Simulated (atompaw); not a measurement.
**Building the PAW (atompaw) potential for astatine (LDA (PW92), scalar-relativistic).**

At (Z = 85), PAW, made with atompaw 4.2.0.5 (LDA (PW92), scalar-relativistic). Core [Xe] 4f14, reference 5d10 6s2 6p5. Waves: 6s (bound): rc 2.30 bohr; 6s channel at 2.65 Ry: rc 2.30 bohr; 6p (bound): rc 2.30 bohr; 6p channel at 0.45 Ry: rc 2.30 bohr; 5d (bound): rc 2.30 bohr; 5d channel at 2.25 Ry: rc 2.30 bohr. Local part: bessel scheme, radius 1.65 bohr. Core correction: smooth core density matched at 1.85 bohr. Augmentation charge: sinc compensation charge, radius 1.90 bohr; PAW radius 2.30 bohr; waves and projectors: custom polynom vanderbiltortho.

Question: Does the generator finish with these settings?

Answer: Yes, a potential is produced.

Question: Estimate the cutoffs (Ry, on a coarse ladder) from which the occupation-weighted sum of valence levels, in a spherical-Bessel basis at the reference potential, stays within 10 and 1 mRy of its value at 400 Ry.

Answer: 30 Ry and 50 Ry.

Question: Does the potential have ghost states?

Answer: No extra level below or beside the all-electron valence levels (s, p, d, f tested).

Question: Is the overlap operator S = 1 + Σ q|β⟩⟨β| positive definite (Bessel basis up to 400 Ry)?

Answer: Yes: its lowest eigenvalue is 0.04 (s channel).

Question: Which valence shell sets the plane-wave cutoff?

Answer: 5d: its level needs 30 Ry to come within 1 mRy, against 12 Ry for 6p.

The atompaw run behind this took 6 s of wall time on one thread (processor not recorded).
